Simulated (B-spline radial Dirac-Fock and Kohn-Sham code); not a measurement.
**How the binding energies of Rn⁷⁷⁺ add up**

System: the Rn⁷⁷⁺ ion in the configuration [He] 2s2 2p5; nuclear rms radius 5.6915 fm (A = 222).

Input file task.json (cfg lists n, l and occupation; rrms is the nuclear radius in fm):

```json
{"items": [{
  "Z": 86,
  "q": 77,
  "cfg": [[1, 0, 2], [2, 0, 2], [2, 1, 5]],
  "A": 222,
  "rrms": 5.6915,
  "do": ["binding"]
}]}
```

Run with: `python xray_run.py task.json out`

Method: multi-electron Dirac-Fock with separately optimised hole states, Breit and Lamb-shift corrections added in first order. Computed with a B-spline atomic structure program. No correlation. Energies are counted from the vacuum level.

All terms are in eV, carry their sign (relaxation lowers the binding energy) and add up to the binding energy; ⟨r⟩ is the mean radius of the orbital in the initial state.

```tsv
subshell	−ε (Koopmans)	relaxation	Gaunt	retardation	QED	binding energy	⟨r⟩ (bohr)
K	107225.7	-23.07	-379.31	28.73	-203.39	106648.7	0.015
L1	25647.6	-2.54	-43.84	2.80	-33.98	25570.0	0.061
L2,3	23183.8	-3.14	-56.39	10.15	-4.07	23130.4	0.059
```

For the deepest level, K (1s), the Breit terms make up -0.329 % of the binding energy, QED -0.191 % and orbital relaxation -0.022 %.

Going to the tabulated ground configuration of the next ion removes an electron from L2,3 (2p), computed at 23130.4 eV. NIST lists 22160 ± 120 eV as the ionisation energy of this species (theoretical), -970.37 eV from the computed value. Where a p, d or f shell is open in either ion the computed value averages over both j values and all terms, while the table refers to the lowest levels; that difference holds spin-orbit splitting (largest in heavy or highly charged ions), term energies where several electrons share open shells, and correlation, and it can reach 10 % or more.
